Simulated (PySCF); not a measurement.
B(F)(NHMe)(OH) (CH5BFNO), SMILES CNB(O)F. Atoms are numbered in the order given.

```xyz
10

B      0.1867     0.2132     0.5099
F      0.8803    -0.0812     1.6208
N      0.0558    -0.7978    -0.4684
C     -0.6319    -0.7314    -1.7330
H      0.4963    -1.6889    -0.2654
H     -1.4645    -1.4548    -1.8041
H      0.0403    -0.9085    -2.5922
H     -1.0698     0.2691    -1.8768
O     -0.3296     1.4725     0.4322
H     -0.8208     1.6413    -0.3782
```

The structure is a stationary point at r2SCAN-D4/def2-SVP. This is a generated structure with no PubChem entry under its InChIKey; it may be hypothetical. The values are those of a single conformer.

These are M06-2X/def2-TZVP (PySCF) values and carry that method's errors.

Atomic charges (e):

```
atom  Löwdin  meta-Löwdin
----  ------  -----------
B1     -1.03         0.58
F2      0.29        -0.34
N3      0.12        -0.39
C4     -0.31        -0.21
H5      0.21         0.24
H6      0.12         0.11
H7      0.12         0.11
H8      0.12         0.10
O9      0.18        -0.55
H10     0.20         0.35
```

Computed Mayer and Wiberg (Löwdin basis) orders of the bonds:
```
bond    Mayer  Wiberg
------  -----  ------
B1–F2    1.09    2.00
B1–N3    1.30    1.67
N3–C4    0.92    1.35
N3–H5    0.91    0.83
C4–H6    0.97    0.93
C4–H7    0.97    0.93
C4–H8    0.98    0.91
B1–O9    1.31    1.97
O9–H10   0.87    0.95
```
